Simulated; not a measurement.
`C#[C][AlH][F]` + `[NH2][ZnH]` → `[NH2][Zn][AlH][F]` + acetylene  (formal exchange of groups at the Al–C bond)

Calculated with an electronic-structure code (gas phase, PBE0-D4/def2-TZVP geometries, no zero-point term in ΔE). CCSD(T)/CBS is the MP2 limit (def2-TZVPP, def2-QZVPP) plus CCSD(T) − MP2 in def2-TZVPP, frozen cores. This one scheme is used for every species. Functionals use def2-TZVPP. Scalar relativity is left out up to krypton. Each species was taken in one conformer, which may not be the lowest.

Q: Is it downhill or uphill in electronic energy at CCSD(T)/CBS, and by how much? (An estimate is asked.)

A: Computed: Uphill: ΔE = +28.3 kJ/mol.

Q: What do these levels give: BLYP-D4, B97M-V, r2SCAN0-D4, CAM-B3LYP-D4, r2SCANh, CAM-B3LYP, RPA@PBE/def2-TZVPP, HF/def2-SVP, CCSD(T)/def2-SVP, HF/def2-TZVPP, CCSD(T)/def2-TZVPP, MP2/def2-QZVPP? (Best estimate.)

A: Computed: BLYP-D4 26.1, B97M-V 39.4, r2SCAN0-D4 31.0, CAM-B3LYP-D4 30.1, r2SCANh 31.4, CAM-B3LYP 29.2, RPA@PBE/def2-TZVPP 37.9, HF/def2-SVP 30.8, CCSD(T)/def2-SVP 29.9, HF/def2-TZVPP 33.0, CCSD(T)/def2-TZVPP 33.6, MP2/def2-QZVPP 37.3 kJ/mol.

Largest T1 diagnostic among the species: 0.016.

Leaving LDA and LC-ωPBE aside and taking each functional with its dispersion term where it has one, the values, not all of them listed here, spread over 20.4 kJ/mol, from PBE-D4 to B97M-V. From PBE to PBE0 (25 % exact exchange), in def2-TZVPP and without D4, ΔE moves by +3.5 kJ/mol.

Wall-clock times of runs on species here (4 to 7 atoms): CCSD(T)/def2-SVP single point (2 runs), 0.25 to 1.2 s each; CAM-B3LYP-D4/def2-TZVPP single point (4 runs), 0.4 to 5.5 s each; MP2/def2-QZVPP single point, 10 s; PBE0-D4/def2-TZVP vibrational analysis (4 runs), 6 s to 2.5 min each. They ran on 2 threads of Arm Neoverse V1 (where recorded). Some hosts were shared, and the program was a development build.
